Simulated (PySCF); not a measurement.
## Th⁵⁷⁺: ionisation energy

Th⁵⁷⁺ [Ar] 3d10 4s2 4p3 (4S) → Th⁵⁸⁺ [Ar] 3d10 4s2 4p2 (3P), as a difference of total energies. Computed with PySCF 2.14 in an even-tempered Gaussian basis (18 s from 8.6 bohr⁻², ratio 2.5; 14 p from 11 bohr⁻², ratio 2.5; 7 d from 20 bohr⁻², ratio 2.5; 4 f from 53 bohr⁻², ratio 2.7; 4 g from 79 bohr⁻², ratio 2.7), with the spin-free X2C one-electron Hamiltonian (Gaussian nucleus). Correlated levels: outer shells: [Ne] frozen; virtual orbitals above 40 to 60 times the deepest correlated orbital energy dropped. The calculations carry no spin-orbit coupling.

```
                method  ionisation energy (eV)
                   UHF                  3684.0
                   LDA                  3685.2
                   PBE                  3684.6
                  PBE0                  3684.8
                r2SCAN                  3685.8
                  MN15                  3689.2
                 TPSSh                  3684.9
    MP2 (outer shells)                  3685.3
SCS-MP2 (outer shells)                  3684.9
```

Spin-orbit coupling is strong in these open shells (close to jj coupling). The scalar numbers leave it out and a first-order estimate fails, so it can dominate the gap to the real levels.

Breit and QED terms and the two-electron picture change are absent.

For comparison: 3593 ± 6 eV (theoretical estimate listed by NIST; NIST Atomic Spectra Database, ionization energies).
